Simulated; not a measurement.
Consider the formal loss of a carbene: `[CH3][Al]([CH3])[CH2]O` → `[CH2]` (triplet) + `[CH3][Al]([CH3])[OH]`.

Calculated with an electronic-structure code (gas phase, PBE0-D4/def2-TZVP geometries, no zero-point term in ΔE). CBS: MP2 limit from def2 TZ/QZ plus the TZ coupled-cluster correction, frozen cores. This one scheme is used for every species. DFT in def2-TZVPP. B3LYP here is the variant with VWN-RPA as its local correlation; programs differ in this. HSE06 is defined as in plane-wave codes. Triplets are unrestricted, without spin–orbit coupling. Each species was taken in one conformer, which may not be the lowest.

`[CH3][Al]([CH3])[CH2]O`:

Z-matrix (Å, degrees):
```
C
Al 1 1.960
H 1 1.097 2 111.3
H 1 1.093 2 112.8 3 120.3
H 1 1.096 2 111.5 3 -118.6
C 2 1.955 1 122.4 3 -114.1
C 2 1.979 1 116.4 3 65.1
H 6 1.095 2 111.2 1 51.9
H 6 1.093 2 113.3 1 173.5
H 6 1.096 2 110.6 1 -65.8
O 7 1.431 2 115.6 1 10.5
H 7 1.104 2 111.1 1 -115.9
H 7 1.098 2 108.7 1 130.0
H 11 0.959 7 108.7 2 -32.8
```

`[CH2]` (triplet):

Cartesian coordinates in Å:
```
C 0.172 -0.182 0.116
H -0.485 0.284 0.834
H 0.313 -0.103 -0.950
```

`[CH3][Al]([CH3])[OH]`:

```xyz
11

C    -0.218    0.407    1.792
Al    0.409    0.078   -0.019
C    -0.744   -0.500   -1.488
O     2.078    0.306   -0.281
H    -0.784   -0.445    2.182
H    -0.895    1.268    1.824
H     0.608    0.608    2.479
H    -0.769   -1.594   -1.548
H    -0.401   -0.137   -2.461
H    -1.777   -0.168   -1.349
H     2.493    0.178   -1.132
```

```json
{"level": "LDA (SPW92)", "ΔE (kJ/mol)": "292.8", "difference from CCSD(T)/CBS": "85.9"}
{"level": "PBE-D4", "ΔE (kJ/mol)": "229.4", "difference from CCSD(T)/CBS": "22.5"}
{"level": "revPBE-D4", "ΔE (kJ/mol)": "216.8", "difference from CCSD(T)/CBS": "9.9"}
{"level": "r2SCAN-D4", "ΔE (kJ/mol)": "187.5", "difference from CCSD(T)/CBS": "-19.4"}
{"level": "B97M-V", "ΔE (kJ/mol)": "209.0", "difference from CCSD(T)/CBS": "2.1"}
{"level": "PBE0-D4", "ΔE (kJ/mol)": "215.4", "difference from CCSD(T)/CBS": "8.5"}
{"level": "B3LYP-D4", "ΔE (kJ/mol)": "205.6", "difference from CCSD(T)/CBS": "-1.3"}
{"level": "r2SCANh-D4", "ΔE (kJ/mol)": "184.9", "difference from CCSD(T)/CBS": "-22.0"}
{"level": "r2SCAN0-D4", "ΔE (kJ/mol)": "181.3", "difference from CCSD(T)/CBS": "-25.6"}
{"level": "BHLYP-D4", "ΔE (kJ/mol)": "188.1", "difference from CCSD(T)/CBS": "-18.8"}
{"level": "CAM-B3LYP-D4", "ΔE (kJ/mol)": "206.9", "difference from CCSD(T)/CBS": "0.0"}
{"level": "PBE-QIDH", "ΔE (kJ/mol)": "203.4", "difference from CCSD(T)/CBS": "-3.5"}
{"level": "PBE", "ΔE (kJ/mol)": "223.6", "difference from CCSD(T)/CBS": "16.7"}
{"level": "revPBE", "ΔE (kJ/mol)": "200.3", "difference from CCSD(T)/CBS": "-6.6"}
{"level": "BLYP", "ΔE (kJ/mol)": "197.3", "difference from CCSD(T)/CBS": "-9.6"}
{"level": "r2SCAN", "ΔE (kJ/mol)": "185.8", "difference from CCSD(T)/CBS": "-21.1"}
{"level": "PBE0", "ΔE (kJ/mol)": "210.3", "difference from CCSD(T)/CBS": "3.4"}
{"level": "B3LYP", "ΔE (kJ/mol)": "196.3", "difference from CCSD(T)/CBS": "-10.6"}
{"level": "r2SCANh", "ΔE (kJ/mol)": "183.1", "difference from CCSD(T)/CBS": "-23.8"}
{"level": "r2SCAN0", "ΔE (kJ/mol)": "179.3", "difference from CCSD(T)/CBS": "-27.6"}
{"level": "HSE06", "ΔE (kJ/mol)": "211.4", "difference from CCSD(T)/CBS": "4.5"}
{"level": "BHLYP", "ΔE (kJ/mol)": "180.8", "difference from CCSD(T)/CBS": "-26.1"}
{"level": "CAM-B3LYP", "ΔE (kJ/mol)": "201.7", "difference from CCSD(T)/CBS": "-5.2"}
{"level": "LC-ωPBE", "ΔE (kJ/mol)": "202.1", "difference from CCSD(T)/CBS": "-4.8"}
{"level": "RPA@PBE/def2-TZVPP", "ΔE (kJ/mol)": "197.4", "difference from CCSD(T)/CBS": "-9.5"}
{"level": "HF/def2-SVP", "ΔE (kJ/mol)": "68.5", "difference from CCSD(T)/CBS": "-138.4"}
{"level": "MP2/def2-SVP", "ΔE (kJ/mol)": "188.3", "difference from CCSD(T)/CBS": "-18.6"}
{"level": "CCSD/def2-SVP", "ΔE (kJ/mol)": "180.2", "difference from CCSD(T)/CBS": "-26.7"}
{"level": "CCSD(T)/def2-SVP", "ΔE (kJ/mol)": "189.1", "difference from CCSD(T)/CBS": "-17.8"}
{"level": "HF/def2-TZVPP", "ΔE (kJ/mol)": "57.0", "difference from CCSD(T)/CBS": "-149.9"}
{"level": "MP2/def2-TZVPP", "ΔE (kJ/mol)": "199.5", "difference from CCSD(T)/CBS": "-7.4"}
{"level": "SCS-MP2/def2-TZVPP", "ΔE (kJ/mol)": "203.9", "difference from CCSD(T)/CBS": "-3.0"}
{"level": "CCSD/def2-TZVPP", "ΔE (kJ/mol)": "184.0", "difference from CCSD(T)/CBS": "-22.9"}
{"level": "CCSD(T)/def2-TZVPP", "ΔE (kJ/mol)": "196.2", "difference from CCSD(T)/CBS": "-10.7"}
{"level": "HF/def2-QZVPP", "ΔE (kJ/mol)": "56.6", "difference from CCSD(T)/CBS": "-150.3"}
{"level": "MP2/def2-QZVPP", "ΔE (kJ/mol)": "205.5", "difference from CCSD(T)/CBS": "-1.4"}
{"level": "SCS-MP2/def2-QZVPP", "ΔE (kJ/mol)": "211.1", "difference from CCSD(T)/CBS": "4.2"}
{"level": "HF/CBS(def2)", "ΔE (kJ/mol)": "56.5", "difference from CCSD(T)/CBS": "-150.4"}
{"level": "MP2/CBS(def2)", "ΔE (kJ/mol)": "210.2", "difference from CCSD(T)/CBS": "3.3"}
{"level": "CCSD/CBS(def2)", "ΔE (kJ/mol)": "194.7", "difference from CCSD(T)/CBS": "-12.2"}
{"level": "CCSD(T)/CBS", "ΔE (kJ/mol)": "206.9", "difference from CCSD(T)/CBS": "0"}
```

Largest T1 diagnostic among the species: 0.011.

The D4 term adds +9.3 kJ/mol with B3LYP and +5.1 kJ/mol with PBE0; it sums over pairs of atoms, weighted by their polarisabilities, and B3LYP, whose exchange is more repulsive, gets the larger term. In def2-TZVPP, CCSD(T) changes the Hartree–Fock value by +139.2 kJ/mol (the triples alone add +12.2 kJ/mol) and MP2 changes it by +142.5 kJ/mol. At CCSD(T), def2-SVP lies −17.8 kJ/mol from the extrapolated value and def2-TZVPP −10.7 kJ/mol.

CCSD(T)/CBS has its own doubt, a few kJ/mol and more with outer-core shells, so smaller differences from it don't rank the levels.

Wall times of runs on species here (3 to 14 atoms): LC-wPBE/def2-TZVPP single point (2 runs), 0.55 to 4.1 s each; PBE-D4/def2-TZVPP single point (3 runs), 0.5 to 5.5 s each; r2SCAN0-D4/def2-TZVPP single point (3 runs), 0.81 to 11 s each; r2SCAN-D4/def2-TZVPP single point (3 runs), 0.91 to 11 s each; MP2/def2-QZVPP single point (2 runs), 36 to 44 s each; PBE0-D4/def2-TZVP vibrational analysis (3 runs), 1.9 s to 4.7 min each. They ran on 2 to 4 threads of AMD EPYC 7R13 or Intel Xeon Platinum 8259CL (where recorded). Some hosts were shared, and the program was a development build.
